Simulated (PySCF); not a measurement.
## Ionisation energy of No²⁺ by level of theory

No²⁺ [Rn] 5f14 (1S) → No³⁺ [Rn] 5f13 (2F), as a difference of total energies. All numbers are calculated (PySCF 2.14, the spin-free X2C one-electron Hamiltonian (Gaussian nucleus), in cc-pVDZ-X2C (9s8p6d4f1g, 100 functions)). Correlated levels: valence: [Xe] 4f14 5d10 frozen; valence and next inner shell: [Kr] 4d10 4f14 frozen. The calculations carry no spin-orbit coupling.

Task: Order these methods by the ionisation energy they give, lowest first.
A. PBE0
B. MP2 (valence)
C. SCS-MP2 (valence and next inner shell)
D. LDA

Result: C (27.663 eV), A (27.770 eV), B (28.293 eV), D (28.787 eV).

A first-order spin-orbit estimate (lowest level to lowest level, LS coupling) adds -1.090 eV.

Errors of the correlated levels include the incompleteness of this basis and the frozen core.

For comparison: 25.8 ± 0.4 eV (semi-empirical (NIST evaluation); NIST Atomic Spectra Database, ionization energies).
